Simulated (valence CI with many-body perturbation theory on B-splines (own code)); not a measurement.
# Db⁵⁵⁺: M1 decay

Method: relativistic CI+MBPT: four valence electrons over a frozen Dirac-Fock core [Kr] 4d10, radial functions for each j: 8 s, 8 p, 9 d, 9 f, 6 g, 3 h, 2 i, with the one-electron correlation potential Σ1 (screened to all orders), the two-electron term Σ2, the three-electron term Σ3, Breit, model QED; selected single and double excitations, second order for the rest, scaled by the run's own slope (own B-spline code, finite nucleus).

No measured spectrum was set against this ion. As an estimate, large intervals hold to a few tenths of a per cent, small ones and those within an open d or f shell to about a per cent. Core correlation moves these levels by up to 14000 cm⁻¹, and in measured spectra 5 to 20 % of such shifts remained as error; rates that hang on mixing are uncertain with them. Only levels of the ground parity were solved; by the run's estimate the other parity begins above the list, which can be wrong where configurations are misplaced. The start configuration was taken from a lighter ion of the sequence.

Lines 51 to 100 of 120 in falling wavelength, among levels below 750720 cm⁻¹, chosen from the decays that carry over 1 % of a level's rate. Wavelengths and rates use the calculated energies. S is in atomic units (e²a₀⁴ for E2 and M2, e²a₀⁶ for E3), for M1 in squared Bohr magnetons. Weak lines are less certain than strong ones. Lines between different terms over intervals too small for the method are left out, as are lines whose strength nearly cancels.

Levels are named by their leading jj configuration (3d3/2^4 stands for four electrons in 3d with j = 3/2), which in mixed levels can hold well under half, so a name can repeat and another be missing. Letters in brackets count levels of one name in rising energy.

| λ vac (Å) | Upper | Lower | Type | A (s⁻¹) | S (a.u.) |
| --- | --- | --- | --- | --- | --- |
| 470.7 | (4f5/2^2 4f7/2^2) J=7 [a] | (4f5/2^3 4f7/2) J=7 | M1 | 1.23e+05 | 7.12e+00 |
| 461.0 | (4f5/2^2 4f7/2^2) J=3 [a] | (4f5/2^3 4f7/2) J=2 [b] | M1 | 2.52e+04 | 6.40e-01 |
| 460.7 | (4f5/2^3 4f7/2) J=5 [c] | (4f5/2^3 4f7/2) J=5 [a] | M1 | 2.70e+03 | 1.08e-01 |
| 460.6 | (4f5/2^3 4f7/2) J=3 [a] | (4f5/2^4) J=2 | M1 | 1.08e+04 | 2.74e-01 |
| 455.9 | (4f5/2^2 4f7/2^2) J=8 [a] | (4f5/2^3 4f7/2) J=8 | M1 | 1.95e+05 | 1.17e+01 |
| 454.7 | (4f5/2^2 4f7/2^2) J=7 [a] | (4f5/2^3 4f7/2) J=6 [a] | M1 | 1.94e+05 | 1.01e+01 |
| 453.5 | (4f5/2^2 4f7/2^2) J=4 [b] | (4f5/2^3 4f7/2) J=5 [b] | M1 | 2.30e+04 | 7.15e-01 |
| 452.6 | (4f5/2^3 4f7/2) J=2 [a] | (4f5/2^4) J=2 | M1 | 1.44e+05 | 2.47e+00 |
| 445.8 | (4f5/2^2 4f7/2^2) J=8 [a] | (4f5/2^3 4f7/2) J=7 | M1 | 9.10e+04 | 5.08e+00 |
| 441.5 | (4f5/2^2 4f7/2^2) J=2 [a] | (4f5/2^3 4f7/2) J=3 [b] | M1 | 1.03e+05 | 1.64e+00 |
| 439.6 | (4f5/2^2 4f7/2^2) J=1 [a] | (4f5/2^3 4f7/2) J=2 [b] | M1 | 1.61e+05 | 1.52e+00 |
| 438.1 | (4f5/2^3 4f7/2) J=3 [b] | (4f5/2^4) J=2 | M1 | 3.19e+05 | 6.96e+00 |
| 437.1 | (4f5/2^2 4f7/2^2) J=4 [a] | (4f5/2^3 4f7/2) J=3 [a] | M1 | 1.37e+05 | 3.82e+00 |
| 434.6 | (4f5/2^2 4f7/2^2) J=5 [b] | (4f5/2^3 4f7/2) J=5 [b] | M1 | 1.21e+05 | 4.06e+00 |
| 434.3 | (4f5/2^2 4f7/2^2) J=3 [a] | (4f5/2^3 4f7/2) J=3 [b] | M1 | 1.47e+04 | 3.13e-01 |
| 433.9 | (4f5/2^2 4f7/2^2) J=2 [b] | (4f5/2^3 4f7/2) J=2 [b] | M1 | 2.50e+05 | 3.78e+00 |
| 433.3 | (4f5/2^2 4f7/2^2) J=6 [b] | (4f5/2^3 4f7/2) J=5 [b] | M1 | 8.18e+04 | 3.21e+00 |
| 421.0 | (4f5/2^2 4f7/2^2) J=3 [a] | (4f5/2^3 4f7/2) J=2 [a] | M1 | 2.59e+05 | 5.01e+00 |
| 420.8 | (4f5/2^2 4f7/2^2) J=2 [a] | (4f5/2^3 4f7/2) J=3 [a] | M1 | 9.12e+04 | 1.26e+00 |
| 420.5 | (4f5/2^2 4f7/2^2) J=4 [c] | (4f5/2^3 4f7/2) J=5 [b] | M1 | 7.12e+03 | 1.77e-01 |
| 414.3 | (4f5/2^2 4f7/2^2) J=5 [a] | (4f5/2^3 4f7/2) J=6 [a] | M1 | 1.64e+04 | 4.76e-01 |
| 414.3 | (4f5/2^2 4f7/2^2) J=3 [a] | (4f5/2^3 4f7/2) J=3 [a] | M1 | 1.37e+05 | 2.53e+00 |
| 414.1 | (4f5/2^2 4f7/2^2) J=6 [a] | (4f5/2^3 4f7/2) J=5 [a] | M1 | 5.53e+05 | 1.89e+01 |
| 413.9 | (4f5/2^3 4f7/2) J=2 [b] | (4f5/2^4) J=2 | M1 | 5.21e+04 | 6.84e-01 |
| 412.2 | (4f5/2^3 4f7/2) J=4 [a] | (4f5/2^4) J=4 | M1 | 2.59e+05 | 6.06e+00 |
| 410.1 | (4f5/2^2 4f7/2^2) J=2 [b] | (4f5/2^3 4f7/2) J=3 [b] | M1 | 3.76e+04 | 4.80e-01 |
| 398.2 | (4f5/2^2 4f7/2^2) J=2 [b] | (4f5/2^3 4f7/2) J=2 [a] | M1 | 1.18e+05 | 1.38e+00 |
| 396.1 | (4f5/2^2 4f7/2^2) J=2 [a] | (4f5/2^3 4f7/2) J=1 [a] | M1 | 2.97e+05 | 3.42e+00 |
| 395.9 | (4f5/2^2 4f7/2^2) J=2 [c] | (4f5/2^3 4f7/2) J=2 [b] | M1 | 3.19e+04 | 3.67e-01 |
| 393.5 | (4f5/2^2 4f7/2^2) J=9 | (4f5/2^3 4f7/2) J=8 | M1 | 2.09e+05 | 8.99e+00 |
| 392.9 | (4f5/2^2 4f7/2^2) J=4 [b] | (4f5/2^3 4f7/2) J=3 [b] | M1 | 1.13e+05 | 2.28e+00 |
| 388.9 | (4f5/2^2 4f7/2^2) J=4 [a] | (4f5/2^3 4f7/2) J=4 [a] | M1 | 3.56e+05 | 6.99e+00 |
| 385.7 | (4f5/2^2 4f7/2^2) J=8 [b] | (4f5/2^3 4f7/2) J=8 | M1 | 1.11e+03 | 4.00e-02 |
| 385.0 | (4f5/2^2 4f7/2^2) J=5 [a] | (4f5/2^3 4f7/2) J=4 [a] | M1 | 2.88e+05 | 6.71e+00 |
| 381.2 | (4f5/2^2 4f7/2^2) J=3 [b] | (4f5/2^3 4f7/2) J=2 [b] | M1 | 4.36e+04 | 6.26e-01 |
| 378.4 | (4f5/2^2 4f7/2^2) J=8 [b] | (4f5/2^3 4f7/2) J=7 | M1 | 1.01e+05 | 3.46e+00 |
| 376.4 | (4f5/2^2 4f7/2^2) J=4 [b] | (4f5/2^3 4f7/2) J=3 [a] | M1 | 7.83e+04 | 1.39e+00 |
| 376.0 | (4f5/2^2 4f7/2^2) J=2 [c] | (4f5/2^3 4f7/2) J=3 [b] | M1 | 9.12e+04 | 8.99e-01 |
| 374.9 | (4f5/2^2 4f7/2^2) J=1 [a] | (4f5/2^3 4f7/2) J=1 [a] | M1 | 1.66e+05 | 9.71e-01 |
| 370.7 | (4f5/2^2 4f7/2^2) J=3 [a] | (4f5/2^3 4f7/2) J=4 [a] | M1 | 1.89e+04 | 2.50e-01 |
| 369.1 | (4f5/2^3 4f7/2) J=3 [a] | (4f5/2^4) J=4 | M1 | 9.56e+04 | 1.25e+00 |
| 367.9 | (4f5/2^2 4f7/2^2) J=4 [c] | (4f5/2^3 4f7/2) J=3 [b] | M1 | 3.54e+05 | 5.88e+00 |
| 366.0 | (4f5/2^2 4f7/2^2) J=2 [c] | (4f5/2^3 4f7/2) J=2 [a] | M1 | 1.40e+05 | 1.27e+00 |
| 362.8 | (4f5/2^2 4f7/2^2) J=3 [b] | (4f5/2^3 4f7/2) J=3 [b] | M1 | 3.74e+04 | 4.63e-01 |
| 360.9 | (4f5/2^2 4f7/2^2) J=2 [c] | (4f5/2^3 4f7/2) J=3 [a] | M1 | 1.36e+05 | 1.18e+00 |
| 359.2 | (4f5/2^2 4f7/2^2) J=6 [b] | (4f5/2^3 4f7/2) J=7 | M1 | 5.12e+03 | 1.14e-01 |
| 354.5 | (4f5/2^3 4f7/2) J=3 [b] | (4f5/2^4) J=4 | M1 | 1.69e+04 | 1.96e-01 |
| 353.4 | (4f5/2^2 4f7/2^2) J=3 [b] | (4f5/2^3 4f7/2) J=2 [a] | M1 | 4.62e+04 | 5.29e-01 |
| 353.4 | (4f5/2^2 4f7/2^2) J=4 [c] | (4f5/2^3 4f7/2) J=3 [a] | M1 | 2.28e+04 | 3.36e-01 |
| 350.6 | (4f5/2^2 4f7/2^2) J=5 [b] | (4f5/2^3 4f7/2) J=6 [a] | M1 | 8.06e+04 | 1.42e+00 |

Timing: the run behind this took 3.5 min of wall time on one thread of Intel Xeon at 2.3 GHz. The host was shared, so the time is rough.
